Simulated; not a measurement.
Geometry optimisation, DFT LDA, scalar-relativistic, plane waves, PAW.

The input (input.yaml):

```yaml
crystal:
  lattice:
    - [0.0, 5.43, 5.43]
    - [5.43, 0.0, 5.43]
    - [5.43, 5.43, 0.0]
  atoms:
    - { symbol: Si, position: [0.0, 0.0, 0.0] }
    - { symbol: Si, position: [0.125, 0.125, 0.125] }
    - { symbol: Si, position: [0.0, 0.0, 0.5] }
    - { symbol: Si, position: [0.125, 0.125, 0.625] }
    - { symbol: Si, position: [0.0, 0.5, 0.0] }
    - { symbol: Si, position: [0.125, 0.625, 0.125] }
    - { symbol: Si, position: [0.0, 0.5, 0.5] }
    - { symbol: Si, position: [0.125, 0.625, 0.625] }
    - { symbol: Si, position: [0.5, 0.0, 0.0] }
    - { symbol: Si, position: [0.625, 0.125, 0.125] }
    - { symbol: Si, position: [0.5, 0.0, 0.5] }
    - { symbol: Si, position: [0.625, 0.125, 0.625] }
    - { symbol: Si, position: [0.5, 0.5, 0.0] }
    - { symbol: Si, position: [0.625, 0.625, 0.125] }
    - { symbol: Si, position: [0.5, 0.5, 0.5] }
    - { symbol: Si, position: [0.625, 0.625, 0.625] }
    - { symbol: F, position: [0.2478036, 0.7502381, 0.7465379], spin: 1.0 }
magnetization:
  spin_polarized: true
basis:
  ecutwfc: 420.0
kpoints:
  mp_grid: { grid: [2, 2, 2] }
hamiltonian:
  xc: lda
  pseudopotentials: { kind: paw, paw: { folder: soft_1 } }
scf:
  occupations: { method: gaussian, width: 0.02 }
  lower_state_search: "off"
relax:
  f_tol: 0.03
  max_steps: 60
  adjacent_minimum: "off"
```

Command:

```bash
$ dft run input.yaml --threads 2 --pin off --max-ram 5120MiB --backend cpu --events-out ev --progress --plain --runs-dir out
```

Q: Where does it end, and by what steps?

A: The forces met the threshold. Limits of this set-up: coarse k mesh, PAW files made for another functional. After 7 steps the energy has fallen by 0.111 eV; Si8 moved furthest, 0.28 Å. Joined: Si8–F17.

```json
{"step": "0", "energy less start (eV)": "0.0000", "largest force component (eV/Å)": "0.260", "accepted": "yes"}
{"step": "1", "energy less start (eV)": "-0.0182", "largest force component (eV/Å)": "0.095", "accepted": "yes"}
{"step": "2", "energy less start (eV)": "-0.0234", "largest force component (eV/Å)": "0.092", "accepted": "yes"}
{"step": "3", "energy less start (eV)": "-0.0348", "largest force component (eV/Å)": "0.115", "accepted": "yes"}
{"step": "4", "energy less start (eV)": "-0.0696", "largest force component (eV/Å)": "0.382", "accepted": "yes"}
{"step": "5", "energy less start (eV)": "-0.0957", "largest force component (eV/Å)": "0.223", "accepted": "yes"}
{"step": "6", "energy less start (eV)": "-0.1105", "largest force component (eV/Å)": "0.047", "accepted": "yes"}
{"step": "7", "energy less start (eV)": "-0.1111", "largest force component (eV/Å)": "0.011", "accepted": "yes"}
```

```xyz
17
Lattice="0.0000 5.4300 5.4300 5.4300 0.0000 5.4300 5.4300 5.4300 0.0000" Properties=species:S:1:pos:R:3
Si -0.018 -0.018 -0.016
Si 1.338 1.327 1.328
Si 2.743 2.640 0.027
Si 4.109 4.034 1.395
Si 2.741 0.026 2.642
Si 4.109 1.393 4.036
Si 5.522 2.806 2.808
Si 6.951 4.235 4.237
Si -0.013 2.702 2.703
Si 1.348 4.062 4.062
Si 2.699 5.413 2.697
Si 4.043 6.757 4.052
Si 2.698 2.696 5.414
Si 4.043 4.052 6.758
Si 5.356 5.457 5.457
Si 6.750 6.823 6.825
F 8.010 5.294 5.297
```

Whether the end is a true minimum wasn't checked by a vibrational analysis.

Run time: 62 s on 2 threads of Arm Neoverse V1 (shared host), peak memory 0.64 GiB.
